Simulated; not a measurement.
One start relaxed at several levels (unnamed code in def2-TZVP; PBE unrestricted, r2SCAN unrestricted, B3LYP (VWN5) unrestricted, PBE0 unrestricted): GaBr3, multiplicity 1.

```xyz
4

Ga    -0.0184    -0.0154    -0.0076
Br     2.1552    -0.3364    -0.6410
Br    -0.7936    -0.9739     1.9180
Br    -1.3433     1.3258    -1.2693
```
Charge 0, spin multiplicity 1.

Bonds are judged by distance (1.2 times the sum of covalent radii, 1.32 for bridging hydrogen, 1.5 where pieces are held stiffly; atoms across a flat four-ring of two O, N, S or halogen bridges, and doubly bridged s-block atoms, are not joined).

```json
[
 {"level": "PBE", "first stationary point": "minimum", "lowering from it (kcal/mol)": "0.0", "final structure": "same bonds, trigonal planar", "point group": "D3h", "Br–Ga bonds (Å)": "2.283", "lowest mode (cm⁻¹)": "77", "rough cost (core-s, shared machine)": "200"},
 {"level": "r2SCAN", "first stationary point": "minimum", "lowering from it (kcal/mol)": "0.0", "final structure": "same bonds, trigonal planar", "point group": "D3h", "Br–Ga bonds (Å)": "2.260", "lowest mode (cm⁻¹)": "82", "rough cost (core-s, shared machine)": "400"},
 {"level": "B3LYP (VWN5)", "first stationary point": "minimum", "lowering from it (kcal/mol)": "0.0", "final structure": "same bonds, trigonal planar", "point group": "D3h", "Br–Ga bonds (Å)": "2.284", "lowest mode (cm⁻¹)": "80", "rough cost (core-s, shared machine)": "600"},
 {"level": "PBE0", "first stationary point": "minimum", "lowering from it (kcal/mol)": "0.0", "final structure": "same bonds, trigonal planar", "point group": "D3h", "Br–Ga bonds (Å)": "2.262", "lowest mode (cm⁻¹)": "81", "rough cost (core-s, shared machine)": "600"}
]
```

No other multiplicity that converged ends lower. At the end point <S²> = 0.00.
